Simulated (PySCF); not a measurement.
Species: C₆H₉FOSi.
Cartesian coordinates in Å at the PBE0-D3(BJ)/def2-SVP level; atoms count from 1:
```
atom  x, y, z in Å
C1     3.3589   -0.7537    0.8109
C2     2.2252   -0.7449    0.3806
C3     0.8653   -0.6866   -0.1145
C4     0.6561    0.4383   -1.1543
O5    -0.6348    0.4370   -1.6894
C6    -1.6444    0.9267   -0.8514
C7    -1.9722    0.0244    0.3258
F8    -2.5232   -1.1603   -0.1470
Si9   -0.3849   -0.4135    1.2912
H10    4.3633   -0.7735    1.1904
H11    0.5980   -1.6400   -0.6048
H12    0.8976    1.4191   -0.6944
H13    1.3491    0.2914   -1.9962
H14   -2.5416    1.0306   -1.4819
H15   -1.3847    1.9335   -0.4607
H16   -2.7253    0.5308    0.9568
H17   -0.5717   -1.6153    2.1494
H18    0.0436    0.7656    2.1033
```

Level: PBE0/pcSseg-1 in PySCF, non-relativistic, on one gas-phase PBE0-D3(BJ)/def2-SVP geometry that isn't relaxed in the solvent. The solvent is an IEF-PCM continuum (van der Waals radii × 1.2). Specific hydrogen bonds and non-electrostatic terms are outside this model.

| run | E − E(gas) (kcal/mol) | HOMO (eV) | HOMO–LUMO gap (eV) | dipole (D) |
| --- | --- | --- | --- | --- |
| gas | 0.00 | -7.38 | 7.99 | 2.20 |
| P | -6.47 | -7.37 | 8.06 | 2.87 |
| Q | -6.71 | -7.38 | 8.06 | 2.90 |

Question: The runs were made in acetone and acetonitrile. Which run belongs to which solvent?

Answer: P = acetone, Q = acetonitrile. The dielectric constants are 20.49 (acetone), 35.69 (acetonitrile), and the energy falls further as ε rises. In this model the ground state sees the solvent through ε alone.

Question: How constant is the ratio of the lowering to (ε − 1)/(2ε + 1)?

Answer: 
```csv
solvent,(ε − 1)/(2ε + 1),E − E(gas) (kcal/mol),ratio (kcal/mol),polarisation term (kcal/mol)
acetone,0.464,-6.47,-13.9,-7.29
acetonitrile,0.479,-6.71,-14.0,-7.61
```

The ratio changes by +0.5 % in size from acetone to acetonitrile. The polarisation term is half the interaction of the solute with the induced surface charges.

Run times: 3 timed runs behind this (PBE0/pcSseg-1 NMR shielding; inputs of 18 atoms) needed 68 to 85 s of wall time each, on one thread of Arm Neoverse N1. The hosts were shared with other jobs.
